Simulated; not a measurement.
```yaml
crystal:
  periodic: [false, false, false]
  atoms:
    - {symbol: Si, position_ang: [0.918201, -0.209351, 3.303016]}
    - {symbol: Si, position_ang: [1.535485, 2.076336, -1.171760]}
    - {symbol: Si, position_ang: [-0.330137, 3.018585, 0.445629]}
    - {symbol: Si, position_ang: [1.600903, -2.592264, -0.526128]}
    - {symbol: Si, position_ang: [0.281352, 1.159101, 1.693396]}
    - {symbol: Si, position_ang: [0.527289, -1.247713, 1.285931]}
    - {symbol: Si, position_ang: [-1.258208, -0.582760, -0.295406]}
    - {symbol: Si, position_ang: [-2.414625, 1.485095, -0.102690]}
    - {symbol: Si, position_ang: [-0.849826, -2.976885, 0.143834]}
    - {symbol: Si, position_ang: [1.052267, -0.233254, -0.916247]}
    - {symbol: Si, position_ang: [-0.773883, 2.029115, -1.732452]}
    - {symbol: Si, position_ang: [-0.288829, -1.925996, -2.127123]}
basis:
  gaussian: {orbitals: def2-TZVPD, initial_orbitals: start.molden}
total_charge: -1
magnetization: {spin_polarized: true, initial_magnetization: 1}
hamiltonian: {xc: pbe0, dispersion: d4}
scf: {omitted_lower_state_checks: [starts]}
output: {orbitals: {seedname: orbitals}}
```

The file start.molden holds the orbitals of an earlier run on this structure, at another level or in another basis.

```sh
$ dft run in.yaml --threads 4 --pin off --events-out ev --progress --plain --max-ram 6963MiB
```

(1) Does this run fit into the memory that it is given?

Answers

(1) No. It has 516 basis functions, and the program plans for 11 GiB where 7 GiB are given.

The PBE0-D4/def2-TZVPD single point behind this (12 atoms in its input) lasted 35 s of wall time on 4 threads of Intel Xeon at 2.5 GHz. The host was shared with other jobs. The program was a development build.
